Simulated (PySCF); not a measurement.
Molecule: `CO[Si@@H](O)[SeH]`, CH6O2SeSi.

Structure with atom numbers: `[CH3:1][O:2][Si@@H:3]([OH:4])[SeH:5]`. Each H is labelled by its parent atom.

Geometry PBE0-D3(BJ)/def2-SVP throughout; GIAO in PySCF, gas phase, one conformer, non-relativistic; equivalent atoms averaged; functional PBE0.

For orientation, cc-pVDZ gives these shifts δ (against TMS, H2O, Me2Se at the same level): C1 49.4, O4 80.2, O2 46.3, Si3 -8.0, Se5 -280.9, H(Si3) 5.31, H(C1) 3.46, H(O4) 1.69, H(Se5) 0.21 ppm.

A run gave: C1 48.4, O4 80.8, O2 44.7, Si3 -16.4, Se5 -304.1, H(Si3) 5.35, H(C1) 3.37, H(O4) 1.91, H(Se5) 0.24 ppm (shifts δ (against TMS, H2O, Me2Se at the same level)).

Question: Which basis set was used in that run?
A. pcSseg-0
B. 6-31G*
C. def2-TZVP
D. def2-SVP

Answer: D. Se5 tells them apart best: def2-SVP gives -304.1, 6-31G* gives -236.5, pcSseg-0 gives -340.8, def2-TZVP gives -292.0 ppm.

Run times: 5 timed runs behind this (inputs of 11 atoms) took 12 to 50 s of wall time each (median 21 s), on one thread of Arm Neoverse N1. The hosts were shared, so the times are rough.
